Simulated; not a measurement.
Am12+, 83 electrons, occupied as [Hg] 5f1 6p2. Calculated with a radial shooting solver on a logarithmic mesh with Libxc functionals: scalar-relativistic Kohn-Sham, PBE, spin-unpolarised, spherical densities, point nucleus.

Radial electron density D(r) = 4 pi r^2 rho(r):

```
   r/bohr * D(r) (the largest magnitude, 189, reaches the edge; | marks zero)
0.0007122 |    *
0.0008291 |     *
0.0009653 |      *
 0.001115 |        *
 0.001298 |          *
 0.001499 |            *
 0.001745 |              *
 0.002031 |                 *
 0.002346 |                   *
 0.002731 |                      *
 0.003179 |                          *
 0.003672 |                             *
 0.004274 |                                *
 0.004976 |                                   *
 0.005747 |                                     *
  0.00669 |                                       *
 0.007726 |                                       *
 0.008995 |                                       *
  0.01047 |                                      *
  0.01209 |                                     *
  0.01408 |                                   *
  0.01639 |                                  *
  0.01893 |                                   *
  0.02204 |                                      *
  0.02565 |                                           *
  0.02963 |                                                *
  0.03449 |                                                    *
  0.03983 |                                                      *
  0.04637 |                                                     *
  0.05398 |                                                *
  0.06234 |                                            *
  0.07258 |                                           *
  0.08449 |                                             *
  0.09758 |                                                  *
   0.1136 |                                                    *
   0.1312 |                                                 *
   0.1527 |                                         *
   0.1778 |                                  *
   0.2053 |                                *
    0.239 |                                   *
   0.2783 |                                      *
   0.3214 |                                   *
   0.3741 |                          *
   0.4356 |                  *
    0.503 |             *
   0.5856 |            *
   0.6763 |           *
   0.7873 |         *
   0.9166 |      *
    1.059 |   *
    1.232 |  *
    1.435 | *
    1.657 |*
    1.929 *
    2.245 *
    2.593 *
    3.019 *
    3.486 *
```

D(r) has 4 maxima, at r = 0.00798, 0.0405, 0.114, 0.278 bohr, and minima at 0.0164, 0.0714, 0.199 bohr, inside which lie 1.83, 10.82, 30.13 electrons.

The run behind this took 0.31 s of wall time on one thread (processor not recorded).
